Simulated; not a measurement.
Start from `BOC#N` and change one element to get `N#C[O][GaH2]`.

PBE0-D4/def2-TZVP geometries, multiplicity 1.

Scalar relativity is left out up to krypton.

```json
{"property": "HOMO energy (PBE0/def2-TZVPP) / eV", "`BOC#N`": "-9.48"}
{"property": "HOMO energy (PBE/def2-TZVPP) / eV", "`BOC#N`": "-8.15"}
{"property": "HOMO–LUMO gap (ωB97M-V/def2-TZVPP) / eV", "`BOC#N`": "11.78"}
{"property": "HOMO–LUMO gap (B3LYP/def2-TZVPP) / eV", "`BOC#N`": "6.98"}
{"property": "size of the dipole moment (B3LYP/def2-TZVPP) / D", "`BOC#N`": "3.36"}
{"property": "HOMO energy (ωB97M-V/def2-TZVPP) / eV", "`BOC#N`": "-11.80"}
```

(1) Give the same properties after the change, and the shifts. (An estimate is asked.)

## Answers

(1) The program gave:
```tsv
property	`N#C[O][GaH2]`	shift
HOMO energy (PBE0/def2-TZVPP) / eV	-8.22	1.26
HOMO energy (PBE/def2-TZVPP) / eV	-6.89	1.26
HOMO–LUMO gap (ωB97M-V/def2-TZVPP) / eV	9.85	-1.93
HOMO–LUMO gap (B3LYP/def2-TZVPP) / eV	5.29	-1.69
size of the dipole moment (B3LYP/def2-TZVPP) / D	5.84	2.48
HOMO energy (ωB97M-V/def2-TZVPP) / eV	-10.52	1.28
```

With PBE0 the HOMO rises by 1.26 eV and the LUMO falls by 0.39 eV, so the gap narrows by about 1.65 eV. PBE moves the HOMO by 1.26 eV and ωB97M-V by 1.28 eV. Dipoles are sizes alone; their direction can turn.

B3LYP here is the variant with VWN-RPA as its local correlation; programs differ in this.

Wall-clock times of runs on species here (6 atoms): PBE0-D4/def2-TZVPP single point (2 runs), 1.6 to 2.1 s each; B97M-V/def2-TZVPP single point (2 runs), 6 to 7 s each; PBE0-D4/def2-TZVP relaxation (2 runs), 15 to 57 s each; PBE0-D4/def2-TZVP vibrational analysis (2 runs), 47 to 67 s each. They ran on 2 threads of Arm Neoverse V1 or Arm Neoverse V2. The hosts were shared, and the program was a development build.
